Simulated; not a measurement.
C8H18MoO4⁻, that is MoO2(OtBu)2 with one electron more. Charge -1, multiplicity 2. Geometry PBE-D4/def2-SVP, that of the neutral singlet.

| atom | x (Å) | y (Å) | z (Å) |
| --- | --- | --- | --- |
| Mo1 | 0.186 | -0.586 | -0.542 |
| O2 | 0.196 | -0.687 | -2.247 |
| O3 | 0.725 | -2.102 | 0.032 |
| O4 | -1.534 | -0.226 | 0.088 |
| C5 | -2.808 | -0.898 | 0.250 |
| C6 | -2.628 | -2.024 | 1.273 |
| C7 | -3.779 | 0.174 | 0.757 |
| C8 | -3.241 | -1.442 | -1.117 |
| H9 | -3.583 | -2.567 | 1.425 |
| H10 | -1.867 | -2.751 | 0.926 |
| H11 | -2.299 | -1.615 | 2.248 |
| H12 | -3.419 | 0.598 | 1.715 |
| H13 | -4.785 | -0.261 | 0.920 |
| H14 | -3.865 | 0.997 | 0.020 |
| H15 | -2.521 | -2.200 | -1.487 |
| H16 | -3.295 | -0.624 | -1.862 |
| H17 | -4.238 | -1.920 | -1.048 |
| O18 | 1.323 | 0.776 | 0.033 |
| C19 | 2.709 | 1.182 | -0.077 |
| C20 | 3.031 | 1.397 | -1.561 |
| C21 | 2.821 | 2.489 | 0.715 |
| C22 | 3.581 | 0.080 | 0.535 |
| H23 | 4.080 | 1.732 | -1.685 |
| H24 | 2.895 | 0.458 | -2.135 |
| H25 | 2.363 | 2.166 | -1.996 |
| H26 | 2.150 | 3.260 | 0.286 |
| H27 | 3.860 | 2.872 | 0.686 |
| H28 | 2.535 | 2.326 | 1.773 |
| H29 | 3.452 | -0.875 | -0.013 |
| H30 | 3.305 | -0.091 | 1.595 |
| H31 | 4.651 | 0.362 | 0.493 |

In the def2 sets Mo takes a core potential; there is no spin–orbit coupling. At PBE-D4/def2-SVP, PBE0-D4/def2-SVP the highest occupied level of the charge -1 doublet lies above zero (up to 3.03 eV). Energy differences disagree on whether the electron is bound (positive means bound): -0.27 eV (vertical, to the charge 0 singlet, at PBE-D4/def2-SVP), but 0.21 eV at PBE0-D4/def2-SVP.

(1) Estimate the α-spin orbital energies around the gap (eV) with PBE-D4/def2-SVP, PBE0-D4/def2-SVP.

Answers

(1) 
| orbital | PBE-D4/def2-SVP | PBE0-D4/def2-SVP |
| --- | --- | --- |
| HOMO−5 | -2.22 | -3.68 |
| HOMO−4 | -2.14 | -3.64 |
| HOMO−3 | -2.02 | -3.49 |
| HOMO−2 | -1.75 | -3.11 |
| HOMO−1 | -1.19 | -2.68 |
| HOMO | 3.03 | 1.61 |
| LUMO | 3.53 | 4.33 |
| LUMO+1 | 3.54 | 4.58 |
| LUMO+2 | 3.88 | 4.73 |
| LUMO+3 | 4.10 | 5.24 |
| LUMO+4 | 4.68 | 5.57 |
| LUMO+5 | 4.83 | 5.62 |
| β HOMO | -1.06 | -2.40 |
| β LUMO | 3.50 | 4.31 |

Wall times with 31 atoms in the input: PBE-D4/def2-SVP single point, 18 s; PBE0-D4/def2-SVP single point, 43 s. They ran on 4 threads of Arm Neoverse V1. Launch command: `dft run in.yaml --threads 4 --pin off --events-out ev --progress --plain --max-ram 6963MiB`. The times give a sense of scale, and aren't a controlled comparison. The hosts were shared, so the times are rough. The program was a development build.
